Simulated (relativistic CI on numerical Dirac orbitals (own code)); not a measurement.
**Cn77+: sensitivity of the levels to the model**

Base calculation: Dirac-Coulomb-Breit CI, separate exchange-only KLI orbitals for each configuration, QED by a radiative potential, unscaled Slater integrals.

Configuration list (outside the closed core [Ar] 3d10): 4s²4p⁵, 4s²4p⁴4d, 4s4p⁶, 4s²4p⁴4f, 4s4p⁵4d, 4s4p⁵4f, 4s²4p³4d4f, 4s4p⁴4d², 4p⁶4d, 4p⁶4f, 4s²4p⁴5s, 4s4p⁴4f², 4s²4p³4f5s, 4s²4p⁴5p, 4p⁵4d4f, 4s4p⁴4d5s, 4p⁶5s, 4s²4p⁴5d, 4s4p⁵5s, 4s²4p⁴5f, 4s²4p⁴5g, 4s4p⁵5p, 4s²4p⁴6s, 4p⁵4f5s, 4s4p⁵5d, 4s²4p⁴6p, 4s4p⁴5s², 4s²4p³4d², 4s²4p²4d³, 4s²4p²4d²4f, 4s4p³4d³, 4s4p³4d²4f, 4s²4p²4d²5s, 4p⁵4d², 4p⁴4d³, 4p⁴4d²4f, 4p⁴4d²5s, 4s²4p³5s², 4s²4p²4d5s², 4s²4p²4f5s², 4s4p³4d5s², 4s4p³4f5s², 4p⁵4d5s, 4p⁴4d4f5s, 4p⁴4d5s². Double excitations out of closed p, d and f shells are left out; levels of such configurations are missing from the list, as are those of other unlisted configurations, and high levels can miss mixing partners. These lack a partner that the ground configuration has and come out too high: 4s²4p⁴5p, 4s²4p⁴5d, 4s4p⁵5s, 4s²4p⁴5f, 4s²4p⁴5g.

Variants: (1) valence Slater integrals scaled by 0.9; (2) Breit term removed; (3) one mean potential for all configurations. Shifts of the energy above 4s²4p⁵ ²P°3/2, in eV, for the lowest level and the first level of each name with at least 55 % of one term (blank where a level changes its place among those of its configuration and J or its character, or is not in the variant):

| Level | Base | Δ(1) | Δ(2) | Δ(3) |
| --- | --- | --- | --- | --- |
| 4s²4p⁵ ²P°3/2 | 0.000 | 0.000 | 0.000 | 0.000 |
| 4s²4p⁴4d ⁴F9/2 | 462.949 | +1.017 | +3.875 | -0.304 |
| 4s²4p⁴4d ²P1/2 | 471.949 | +0.291 | +3.458 | -0.304 |
| 4s²4p⁴4d ²D5/2 | 486.781 | -1.234 | +3.295 | -0.304 |
| 4s²4p⁴4f ⁴G°11/2 | 864.865 | +0.498 | +6.865 | -0.737 |
| 4s²4p⁴4f ²F°7/2 | 874.845 | -0.643 | +6.349 | -0.737 |
| 4s²4p⁵ ²P°1/2 | 936.483 | +0.311 | +8.833 | -0.015 |

At this charge energies of transitions that change n are usually good to better than 1 %, and those within a shell (Δn = 0) to a few per cent.

Ionisation energy from the two ground configurations alone: base 6391.2 eV; Breit term removed 6399.73 eV.

LS names give the leading component of a level, which can be under half, so a name can repeat, a term be missing and a line seem to break the LS rules.

Time and hardware: 4 timed runs behind this took 22 to 26 s of wall time each, on one thread of Intel Xeon Platinum 8259CL (Skylake/Cascade Lake). The hosts were shared with other jobs, which can slow a run.
